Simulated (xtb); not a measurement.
Species: H$_{2}$B, SMILES `[BH2-]` (charge -1, multiplicity 3).

**Question.** Give a relaxed geometry from GFN2-xTB (xtb 6.7.1).

**Answer.** The end point of this relaxation of the triplet (the atoms follow the SMILES, hydrogens last).
Bonded distances (Å): B1–H2 1.313, B1–H3 1.315. Bond angles (°): H2–B1–H3 113.8.
